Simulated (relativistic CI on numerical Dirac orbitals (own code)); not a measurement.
Energy levels of Es⁶⁺

These numbers are calculated, not measured: Dirac-Coulomb-Breit CI, orbitals from a KLI potential per configuration, a model potential for QED, valence Slater integrals scaled by 0.8 (own radial code, finite nucleus).

Configuration list (outside the closed core [Rn]): 5f⁷.

The lowest level is 5f⁷ ⁸S°7/2, with 66 % of that term; Hund's rules for 5f⁷ give ⁸S° with J = 7/2, in agreement.

| No. | Configuration | Term | J | E (cm⁻¹) | % | Next component (%) | Landé g | jj configuration (%) |
| --- | --- | --- | --- | --- | --- | --- | --- | --- |
| 1 | 5f⁷ | ⁸S° | 7/2 | 0.0 | 66 | 25 ⁶P° | 1.874 | 5f5/2^5 5f7/2^2 (33) |
| 2 | 5f⁷ | ⁴D° | 7/2 | 18307.4 | 14 | 13 ⁸S° | 1.203 | 5f7/2 (70) |
| 3 | 5f⁷ | ⁶P° | 5/2 | 25148.7 | 35 | 29 ⁶D° | 1.562 | 5f5/2^5 5f7/2^2 (63) |
| 4 | 5f⁷ | ⁶I° | 7/2 | 26557.3 | 32 | 23 ⁴H° | 0.984 | 5f5/2^5 5f7/2^2 (62) |
| 5 | 5f⁷ | ⁶I° | 9/2 | 27452.6 | 34 | 23 ⁴H° | 1.055 | 5f5/2^5 5f7/2^2 (80) |
| 6 | 5f⁷ | ⁶P° | 3/2 | 29017.6 | 51 | 24 ⁶D° | 2.065 | 5f5/2^4 5f7/2^3 (44) |
| 7 | 5f⁷ | ⁶I° | 17/2 | 30102.9 | 51 | 30 ⁴K° | 1.207 | 5f5/2^5 5f7/2^2 (61) |
| 8 | 5f⁷ | ⁶I° | 11/2 | 31336.5 | 55 | 19 ⁴H° | 1.072 | 5f5/2^5 5f7/2^2 (47) |
| 9 | 5f⁷ | ⁶I° | 13/2 | 32802.0 | 58 | 13 ⁴H° | 1.140 | 5f5/2^5 5f7/2^2 (43) |
| 10 | 5f⁷ | ⁶D° | 9/2 | 33643.6 | 32 | 24 ⁶I° | 1.251 | 5f5/2^4 5f7/2^3 (64) |
| 11 | 5f⁷ | ⁶I° | 15/2 | 33658.4 | 67 | 18 ⁴K° | 1.199 | 5f5/2^4 5f7/2^3 (50) |
| 12 | 5f⁷ | ⁴D° | 7/2 | 36114.8 | 24 | 20 ⁶D° | 1.377 | 5f5/2^5 5f7/2^2 (52) |
| 13 | 5f⁷ | ⁴G° | 5/2 | 38462.4 | 22 | 17 ⁴F° | 1.005 | 5f5/2^5 5f7/2^2 (49) |
| 14 | 5f⁷ | ⁶I° | 7/2 | 39804.3 | 26 | 15 ⁶D° | 1.065 | 5f5/2^4 5f7/2^3 (48) |
| 15 | 5f⁷ | ⁶G° | 11/2 | 40726.3 | 31 | 22 ⁶F° | 1.275 | 5f5/2^4 5f7/2^3 (44) |
| 16 | 5f⁷ | ⁶P° | 5/2 | 40999.9 | 33 | 19 ⁶D° | 1.528 | 5f5/2^4 5f7/2^3 (44) |
| 17 | 5f⁷ | ⁶D° | 1/2 | 41150.6 | 86 | 7 ⁴P° | 3.044 | 5f5/2^4 5f7/2^3 (54) |
| 18 | 5f⁷ | ⁴F° | 9/2 | 41480.5 | 17 | 17 ⁴G° | 1.242 | 5f5/2^5 5f7/2^2 (52) |
| 19 | 5f⁷ | ⁶D° | 3/2 | 42024.0 | 47 | 24 ⁶P° | 1.822 | 5f5/2^4 5f7/2^3 (54) |
| 20 | 5f⁷ | ⁴N° | 17/2 | 42174.6 | 30 | 27 ²M° | 1.013 | 5f5/2^4 5f7/2^3 (57) |
| 21 | 5f⁷ | ⁶G° | 3/2 | 42818.3 | 32 | 27 ⁴F° | 0.614 | 5f5/2^4 5f7/2^3 (59) |
| 22 | 5f⁷ | ⁴H° | 13/2 | 44505.4 | 18 | 17 ²I° | 1.084 | 5f5/2^5 5f7/2^2 (54) |
| 23 | 5f⁷ | ⁴G° | 11/2 | 44566.2 | 23 | 19 ²H° | 1.127 | 5f5/2^5 5f7/2^2 (50) |
| 24 | 5f⁷ | ⁶G° | 13/2 | 45712.2 | 42 | 20 ⁴H° | 1.268 | 5f5/2^4 5f7/2^3 (41) |
| 25 | 5f⁷ | ⁴F° | 7/2 | 46972.3 | 22 | 21 ⁴G° | 1.060 | 5f5/2^5 5f7/2^2 (46) |
| 26 | 5f⁷ | ⁴G° | 9/2 | 47193.0 | 22 | 17 ⁶I° | 1.168 | 5f5/2^4 5f7/2^3 (46) |
| 27 | 5f⁷ | ⁴D° | 1/2 | 47449.6 | 50 | 43 ⁶F° | -0.219 | 5f5/2^4 5f7/2^3 (46) |
| 28 | 5f⁷ | ⁶G° | 7/2 | 48538.2 | 28 | 15 ⁶D° | 1.211 | 5f5/2^4 5f7/2^3 (55) |
| 29 | 5f⁷ | ⁴N° | 19/2 | 48925.2 | 45 | 23 ⁴L° | 1.039 | 5f5/2^4 5f7/2^3 (93) |
| 30 | 5f⁷ | ⁴I° | 15/2 | 49651.4 | 26 | 17 ²K° | 1.135 | 5f5/2^5 5f7/2^2 (56) |
| 31 | 5f⁷ | ⁴L° | 13/2 | 49796.6 | 33 | 27 ⁴H° | 1.033 | 5f5/2^4 5f7/2^3 (85) |
| 32 | 5f⁷ | ⁴N° | 23/2 | 49895.7 | 54 | 31 ²O° | 1.077 | 5f5/2^4 5f7/2^3 (91) |
| 33 | 5f⁷ | ⁴G° | 9/2 | 50864.0 | 21 | 19 ²H° | 1.056 | 5f5/2^4 5f7/2^3 (48) |
| 34 | 5f⁷ | ⁶G° | 5/2 | 50963.8 | 27 | 26 ⁴G° | 0.796 | 5f5/2^4 5f7/2^3 (66) |
| 35 | 5f⁷ | ⁴K° | 11/2 | 51418.2 | 33 | 19 ²I° | 1.020 | 5f5/2^4 5f7/2^3 (83) |
| 36 | 5f⁷ | ⁴L° | 15/2 | 51751.4 | 51 | 13 ⁴K° | 1.036 | 5f5/2^4 5f7/2^3 (79) |
| 37 | 5f⁷ | ⁴N° | 21/2 | 52352.4 | 63 | 14 ⁴M° | 1.055 | 5f5/2^4 5f7/2^3 (75) |
| 38 | 5f⁷ | ⁴H° | 7/2 | 52506.9 | 31 | 19 ²G° | 1.039 | 5f5/2^4 5f7/2^3 (59) |
| 39 | 5f⁷ | ⁶F° | 5/2 | 52612.2 | 26 | 21 ⁴F° | 1.071 | 5f5/2^4 5f7/2^3 (51) |
| 40 | 5f⁷ | ⁴H° | 11/2 | 53391.5 | 30 | 21 ⁴G° | 1.135 | 5f5/2^4 5f7/2^3 (83) |
| 41 | 5f⁷ | ⁶G° | 3/2 | 53583.8 | 27 | 26 ⁶F° | 0.823 | 5f5/2^4 5f7/2^3 (48) |
| 42 | 5f⁷ | ⁴H° | 9/2 | 54044.1 | 27 | 18 ⁶G° | 1.043 | 5f5/2^4 5f7/2^3 (68) |
| 43 | 5f⁷ | ⁴F° | 5/2 | 54789.5 | 23 | 18 ⁶H° | 0.988 | 5f5/2^3 5f7/2^4 (42) |
| 44 | 5f⁷ | ⁶F° | 3/2 | 54956.3 | 18 | 16 ²P° | 1.404 | 5f5/2^5 5f7/2^2 (37) |
| 45 | 5f⁷ | ⁴N° | 17/2 | 54988.5 | 33 | 30 ⁴L° | 1.032 | 5f5/2^3 5f7/2^4 (59) |

Energies count from the lowest computed level; ° marks odd parity. Filled j subshells are mostly left out of the jj labels.

The mean weight of the leading LS term, summed over parents, in these 45 levels is 36 %, and that of the leading jj configuration (from the same eigenvectors) 58 %, so jj coupling describes them better and the LS labels are nominal.

One configuration and one scale for all Slater integrals: terms of lower spin can come out thousands of cm⁻¹ low, and their order can be wrong.

LS names give the leading component of a level, which can be under half, so a name can repeat, a term be missing and a line seem to break the LS rules.

Run time: the run behind this took 0.37 s of wall time on one thread (processor not recorded).
